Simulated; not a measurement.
Consider the formal exchange of groups at a B–Si bond: `B[SiH](F)OC` + `CBC` → `BCBC` + `CO[SiH2]F`.

Program: an electronic-structure code. Geometries: PBE0-D4/def2-TZVP. ΔE: electronic, gas phase. CCSD(T)/CBS adds triple-zeta CCSD(T) − MP2 to the extrapolated MP2 energy (def2 sets, frozen cores). DFT in def2-TZVPP. One conformer a species, not always the lowest.

`B[SiH](F)OC`:

Z-matrix (Å, degrees):
```
Si
F 1 1.606
O 1 1.631 2 111.3
B 1 2.010 2 109.5 3 115.1
H 1 1.489 2 104.4 3 -117.2
C 3 1.411 1 126.0 2 -77.6
H 4 1.195 1 122.6 2 130.0
H 4 1.195 1 119.7 2 -51.4
H 6 1.091 3 108.6 1 -150.4
H 6 1.096 3 111.6 1 -30.6
H 6 1.093 3 110.3 1 90.5
```

`CBC`:

Z-matrix (Å, degrees):
```
C
B 1 1.558
H 1 1.093 2 113.7
H 1 1.102 2 105.5 3 114.6
H 1 1.092 2 115.1 3 -128.0
C 2 1.557 1 123.5 3 143.0
H 2 1.204 1 118.3 3 -36.9
H 6 1.102 2 105.4 1 -101.6
H 6 1.093 2 113.8 1 143.8
H 6 1.093 2 115.0 1 15.7
```

`BCBC`:

Cartesian coordinates in Å:
```
B 1.541 0.882 0.167
C 0.204 0.704 0.928
B -0.433 -0.639 0.429
C -1.086 -0.798 -0.975
H 1.537 1.135 -1.004
H 2.595 0.735 0.715
H 0.313 0.740 2.011
H -0.471 1.488 0.552
H -0.403 -1.596 1.156
H -1.075 0.096 -1.602
H -2.125 -1.132 -0.857
H -0.596 -1.615 -1.521
```

`CO[SiH2]F`:

Z-matrix (Å, degrees):
```
C
O 1 1.412
H 1 1.094 2 110.6
H 1 1.091 2 108.3 3 119.2
H 1 1.096 2 111.7 3 -121.3
Si 2 1.623 1 125.2 3 82.5
F 6 1.598 2 111.1 1 -70.1
H 6 1.474 2 106.8 1 172.1
H 6 1.483 2 110.6 1 47.2
```

```
         level  ΔE (kJ/mol)
        B97M-V        -46.0
       r2SCANh        -50.2
 HF/def2-TZVPP        -42.9
CCSD/CBS(def2)        -46.8
```

Task: What does CCSD(T)/CBS give? (Best estimate.)

Result: The calculation gave: -48.5 kJ/mol. The listed levels differ from it by 2.5, -1.7, 5.6, 1.7 kJ/mol.

Task: What do rigid-rotor, harmonic-oscillator terms from PBE0-D4/def2-TZVP frequencies (298.15 K, 1 bar) make of the CCSD(T)/CBS value? (Best estimate.)

Result: Computed: ΔZPE = +0.2 kJ/mol, ΔH = -50.4 kJ/mol, ΔS = -7 J/(mol·K), ΔG = -48.5 kJ/mol.

Largest T1 diagnostic among the species: 0.012.

At CCSD(T), def2-SVP lies −3.0 kJ/mol from the extrapolated value and def2-TZVPP +0.0 kJ/mol. Leaving LDA and LC-ωPBE aside and taking each functional with its dispersion term where it has one, the values, not all of them listed here, spread over 6.1 kJ/mol, from ωB97M-V to revPBE-D4. LDA lies −9.0 kJ/mol from PBE without D4. In def2-TZVPP, CCSD(T) changes the Hartree–Fock value by −5.5 kJ/mol (the triples alone add −1.7 kJ/mol) and MP2 changes it by −12.5 kJ/mol.

CCSD(T)/CBS has its own doubt, a few kJ/mol and more with outer-core shells, so smaller differences from it don't rank the levels.

Wall times of runs on species here (9 to 12 atoms): PBE-D4/def2-TZVPP single point (4 runs), 1.9 to 3.9 s each; revPBE-D4/def2-TZVPP single point (4 runs), 1.6 to 8.5 s each; CCSD(T)/def2-SVP single point (4 runs), 2.5 to 5.5 s each; B97M-V/def2-TZVPP single point (4 runs), 7.5 to 14 s each; PBE0-D4/def2-TZVP relaxation (4 runs), 31 to 87 s each; PBE0-D4/def2-TZVP vibrational analysis (4 runs), 88 s to 3.3 min each. They ran on 2 to 4 threads of Arm Neoverse V1 (where recorded). Some hosts were shared, so the times are rough. The program was a development build.
